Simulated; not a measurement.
Values are calculated unless marked as measured or tabulated.
Species: Cf15+. Configuration: [Hg] 5f3.

Code: a radial shooting solver on a logarithmic mesh with Libxc functionals. Model: Dirac Kohn-Sham, relativistic LDA (MacDonald-Vosko exchange, VWN5 correlation), spin-unpolarised, spherical densities, finite nucleus; open shells fill j = l - 1/2 first; Fermi nuclear charge, rms radius 5.84 fm (estimated from 0.836 A^(1/3) + 0.57 fm).

Energy parts (eV):
part                       energy
total                  -895506.27
kinetic                1131077.95
electron-nucleus      -2322211.74
Hartree                 307190.44
exchange-correlation    -11562.92

Orbitals (lengths in bohr, moments of r in powers of bohr):
orbital  occ.  eigenvalue (eV)      <r^2>  small-component weight
1s1/2       2        -134290.5  0.0002205                1.47e-01
2s1/2       2        -25955.45   0.003209                3.50e-02
2p1/2       2        -25132.58   0.002176                3.52e-02
2p3/2       4        -19955.74   0.003330                2.90e-02
3s1/2       2        -6901.373    0.02078                1.22e-02
3p1/2       2        -6517.906    0.01851                1.21e-02
3p3/2       4        -5303.433    0.02452                1.03e-02
3d3/2       4        -4697.168    0.01822                1.02e-02
3d5/2       6        -4458.511    0.01980                9.76e-03
4s1/2       2        -2029.090    0.09487                4.54e-03
4p1/2       2        -1851.168    0.09366                4.44e-03
4p3/2       4        -1523.241     0.1196                3.72e-03
4d3/2       4        -1240.539     0.1167                3.52e-03
4d5/2       6        -1181.204     0.1246                3.35e-03
4f5/2       6        -807.1932     0.1134                3.02e-03
4f7/2       8        -790.7988     0.1171                2.95e-03
5s1/2       2        -674.8660     0.3839                1.59e-03
5p1/2       2        -601.2596     0.4076                1.49e-03
5p3/2       4        -514.4621     0.5126                1.24e-03
5d3/2       4        -404.2900     0.5975                1.06e-03
5d5/2       6        -390.4993     0.6342                1.01e-03
6s1/2       2        -296.1554      1.400                5.61e-04
5f5/2       3        -262.3739     0.8810                7.17e-04
5f7/2       0        -259.5980     0.9029                7.01e-04

The highest occupied level is 5f5/2 at -262.37 eV. Summed over all electrons, <r^2> = 19.35 bohr^2, which gives a Langevin (diamagnetic) susceptibility term of -15.3 x 10^-6 cm^3/mol. For comparison, the ionisation energy in NIST's Atomic Spectra Database is 286 eV (theoretical). In exact Kohn-Sham theory the highest level is minus the ionisation energy, but local and semilocal functionals leave it too shallow, through self-interaction and a potential that decays too fast; potentials with the right tail come closer. The density falls to 0.001 e/bohr^3 at r = 2.17 bohr.

Beside tabulated values, note that spin-unpolarised runs miss the spin-polarisation part of the exchange energy of open shells.

Cost: the calculation behind this took 0.18 s of wall time on one thread (processor not recorded).
